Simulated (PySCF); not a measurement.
Species: Au(NCMe)I, C₂H₃AuIN (singlet state).
Bonds: Au1–N2, Au1–I8, N2–C3, C3–C4. Hydrogens: H5, H6, H7 on C4.

Computed by this run: PySCF, PBE0-D3(BJ)/def2-SVP geometry optimisation, gas phase, def2 core potentials past Kr; density fitting, grid level 1; the optimiser is geomeTRIC in internal coordinates, started from a GFN2-xTB structure with every atom displaced at random (about 0.03 Å).

At the end of the run (lengths in Å): C4–H6 1.100, Au1–N2 2.021, C4–H7 1.099, C4–H5 1.100, N2–C3 1.153, Au1–I8 2.543, C3–C4 1.447, N2–C3–C4 179.9°, N2–Au1–I8 179.8°, Au1–N2–C3 179.4°.

Question: These geometries were met on the way; a selection of coordinates is given. Order them by energy above the end point, lowest first.
A. C4–H6 1.100, Au1–N2 2.018, C4–H7 1.098, C4–H5 1.100, N2–C3 1.154, Au1–I8 2.539, C3–C4 1.447, N2–C3–C4 177.2°, N2–Au1–I8 178.8°, Au1–N2–C3 179.0°
B. C4–H6 1.096, Au1–N2 2.008, C4–H7 1.105, C4–H5 1.098, N2–C3 1.154, Au1–I8 2.553, C3–C4 1.449, N2–C3–C4 175.4°, N2–Au1–I8 177.6°, Au1–N2–C3 178.8°
C. C4–H6 1.014, Au1–N2 1.943, C4–H7 1.162, C4–H5 1.037, N2–C3 1.129, Au1–I8 2.545, C3–C4 1.449, N2–C3–C4 171.5°, N2–Au1–I8 175.4°, Au1–N2–C3 178.1°

Answer: A (0.004 eV), B (0.019 eV), C (0.474 eV).

```json
{"step": "2", "E above end (eV)": "0.004", "rms distance from the end, all atoms (Å)": "0.029", "largest force (eV/Å)": "0.163", "rms shift of all bonds from the end (Å)": "0.002"}
{"step": "1", "E above end (eV)": "0.019", "rms distance from the end, all atoms (Å)": "0.044", "largest force (eV/Å)": "0.685", "rms shift of all bonds from the end (Å)": "0.007"}
{"step": "0", "E above end (eV)": "0.474", "rms distance from the end, all atoms (Å)": "0.077", "largest force (eV/Å)": "5.864", "rms shift of all bonds from the end (Å)": "0.056"}
```

Rows stand in the order of the answer.

Cost: the PBE0-D3(BJ)/def2-SVP geometry optimisation behind this (8 atoms in its input) took 39 s of wall time on one thread of Arm Neoverse V2, with a peak memory of 0.48 GiB. The host was shared with other jobs, which can slow a run.
